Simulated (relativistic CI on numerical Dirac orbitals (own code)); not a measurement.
## Es79+: sensitivity of the levels to the model

Base calculation: Dirac-Coulomb-Breit CI, KLI orbitals optimised for each configuration, model QED (radiative potential, 1s self-energy scaled to tabulated hydrogen-like ionisation energies), unscaled Slater integrals.

Configurations in the expansion (outside the closed core [Ne]): 3s2.3p6.3d2, 3s2.3p5.3d3, 3s.3p6.3d3, 3s2.3p6.3d.4s, 3s2.3p6.3d.4p, 3s2.3p6.3d.4d, 3s2.3p5.3d2.4s, 3s2.3p6.3d.4f, 3s2.3p5.3d2.4p, 3s2.3p6.4s2, 3s2.3p5.3d2.4d, 3p6.3d4, 3p5.3d5, 3p5.3d4.4s. Double excitations out of closed p, d and f shells are left out; levels of such configurations are missing from the list, as are those of other unlisted configurations, and high levels can miss mixing partners. These lack a partner that the ground configuration has and come out too high: 3s2.3p5.3d2.4p, 3s2.3p5.3d2.4d.

The lowest level and the first level of each name with at least 55 % of one term (blank where a level has no safe partner in the second run):

```tsv
Level	Base (eV)	Shift (eV)
3s2.3p6.3d2 3F_2	0.000	0.000
3s2.3p6.3d2 3P_0	37.248	-3.366
3s2.3p6.3d2 3F_3	288.343	+0.518
3s2.3p6.3d2 1G_4	308.197	-1.630
3s2.3p6.3d2 3P_1	312.441	-1.578
3s2.3p6.3d2 3F_4	588.070	-0.118
3s2.3p6.3d2 1S_0	638.028	-4.637
3s2.3p5.3d3 3I°_7	987.992	+1.329
```

At this charge energies of transitions that change n are usually good to better than 1 %, and those within a shell (Δn = 0) to a few per cent.

(1) One thing was changed in a second run, which moved the levels as shown. Which?
A. QED terms removed
B. valence Slater integrals scaled by 0.9
C. configuration mixing switched off
D. one mean potential for all configurations
E. non-relativistic limit
F. Breit term removed

Results:

(1) B. Valence Slater integrals scaled by 0.9. Scaling acts on the splittings between terms and on the mixing, and leaves the fine structure of pure LS terms nearly alone; in jj coupling it moves the levels of one term differently.

LS names give the leading component of a level, which can be under half, so a name can repeat, a term be missing and a line seem to break the LS rules.

Timing: two timed runs behind this needed 1.4 s of wall time each, on one thread of Intel Xeon Platinum 8375C (Ice Lake). The hosts were shared with other jobs.
